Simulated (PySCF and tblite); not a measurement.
The numbers below are computed, except where a source is named.
C₅H₁₀O₂S, numbered as in [CH3:1][S:2](=[O:3])(=[O:4])[CH2:5][CH:6]1[CH2:7][CH2:8]1. Conformers came from 150 starts (ETKDG and KDG, MMFF94s, GFN2-xTB); geometries are GFN2-xTB. Free energies are PBE0-D3(BJ)/pcSseg-1 single points with GFN2-xTB rigid-rotor and vibrational terms (modes under about 100 cm⁻¹ blended into free rotors). Symmetry numbers and mirror images are counted. Conformers within 2.5 kcal/mol (GFN2-xTB free energy) were kept, 4 at most. GIAO shieldings: PBE0/pcSseg-1. Shifts are against TMS (¹H), TMS (¹³C) at the same level; of two unlike H on one atom, a is the less shielded. Programs: PySCF with density fitting and tblite.

Torsions listed: O3–S2–C5–C6, S2–C5–C6–C7. Of a mirror pair one member is shown.

```csv
conformer,shape,point group,mirror pair,ΔE(DFT),Δ(G−E) at 298.15 K,δ H7b/H8b (ppm)
1,"-51°, -167°",C1,yes,0.00,0.00,0.13
2,"73°, -146°",C1,yes,0.58,-0.27,0.46
3,"-70°, 59°",C1,yes,0.78,0.17,0.91
```

Energies in kcal/mol; the thermal term leaves out symmetry numbers and mirror images.

Work out the weights at 298.15 K and the ¹H shift of H7b/H8b under fast exchange.

RT = 0.592 kcal/mol. Each conformer gets RT ln(σ/g), with σ the rotational symmetry number and g = 2 for a mirror pair: 1: σ = 1, g = 2, G = 0.00 + 0.00 − 0.41 = -0.41, 0.00 above the lowest, exp(−ΔG/RT) = 1.000; 2: σ = 1, g = 2, G = 0.58 − 0.27 − 0.41 = -0.09, 0.32 above the lowest, exp(−ΔG/RT) = 0.585; 3: σ = 1, g = 2, G = 0.78 + 0.17 − 0.41 = 0.54, 0.95 above the lowest, exp(−ΔG/RT) = 0.201. The sum is 1.786, so the weights are 56.0, 32.8, 11.3 %. The averaged shift is 0.33 ppm. At 298.15 K the leading conformer alone gives 0.13 ppm and bare DFT energies give 0.34 ppm.


Conformer gaps in pcSseg-1 on xTB geometries can be 2 kcal/mol off for S=O, P=O and other polar bonds.

The run behind this (18 atoms in its input) took 71 s (wall time) on one thread of Arm Neoverse V2. The host was shared with other jobs.
